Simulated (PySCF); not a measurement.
Isomers of C7H8N2S, mass 152.041 u with the commonest isotopes. The calculation used PBE0-D3(BJ)/def2-SVP geometry optimisation, gas phase in PySCF 2.14.0. One conformer each, none proved a minimum here; rigid rotors.

Question: Order these by out-of-plane moment Σ m c² = (Ia + Ib − Ic)/2, smallest first.
A. `[C-:1]#[N+:2][c:3]1[cH:4][cH:5][c:6]([S:7][CH3:8])[n:9]1[CH3:10]` with C5–C6–S7–C8 0°
B. `[CH3:1][NH:2][c:3]1[cH:4][s:5][c:6]2[cH:7][cH:8][nH:9][c:10]12` with C1–N2–C3–C4 5°
C. `[CH:1]#[C:2][CH2:3][n:4]1[n:5][cH:6][cH:7][c:8]1[S:9][CH3:10]` with C2–C3–N4–N5 106°, C7–C8–S9–C10 23°

Answer: B (1.97 u·Å²), A (3.25 u·Å²), C (36.49 u·Å²).

Question: Order these by rotational constant A, largest first.
A. `[C-:1]#[N+:2][c:3]1[cH:4][cH:5][c:6]([S:7][CH3:8])[n:9]1[CH3:10]` with C5–C6–S7–C8 0°
B. `[CH:1]#[C:2][CH2:3][n:4]1[n:5][cH:6][cH:7][c:8]1[S:9][CH3:10]` with C2–C3–N4–N5 106°, C7–C8–S9–C10 23°
C. `[CH3:1][NH:2][c:3]1[cH:4][s:5][c:6]2[cH:7][cH:8][nH:9][c:10]12` with C1–N2–C3–C4 5°

Answer: A (2940 MHz), C (1920 MHz), B (1444 MHz).

Question: Order these by rotational constant B, smallest first.
A. `[C-:1]#[N+:2][c:3]1[cH:4][cH:5][c:6]([S:7][CH3:8])[n:9]1[CH3:10]` with C5–C6–S7–C8 0°
B. `[CH:1]#[C:2][CH2:3][n:4]1[n:5][cH:6][cH:7][c:8]1[S:9][CH3:10]` with C2–C3–N4–N5 106°, C7–C8–S9–C10 23°
C. `[CH3:1][NH:2][c:3]1[cH:4][s:5][c:6]2[cH:7][cH:8][nH:9][c:10]12` with C1–N2–C3–C4 5°

Answer: A (729.5 MHz), C (1019 MHz), B (1085 MHz).

```
               SMILES  point group  Ia (u·Å²)  Ib (u·Å²)  Ic (u·Å²)      κ  μa (D)  μb (D)  μc (D)
    CNc1csc2cc[nH]c12            –     263.24     495.75     755.06  -0.44    1.46    3.42    0.60
        C#CCn1nccc1SC           C1     350.10     465.89     743.02   0.06    2.00    1.64    0.33
[C-]#[N+]c1ccc(SC)n1C           Cs     171.91     692.77     858.17  -0.88    4.63    0.20    0.00
```

Cost: 3 timed runs behind this (PBE0-D3(BJ)/def2-SVP geometry optimisation; inputs of 18 atoms) took 64 s to 5.1 min of wall time each, on one thread of Arm Neoverse V2 or Intel Xeon 6975P-C (where recorded). Some hosts were shared with other jobs.
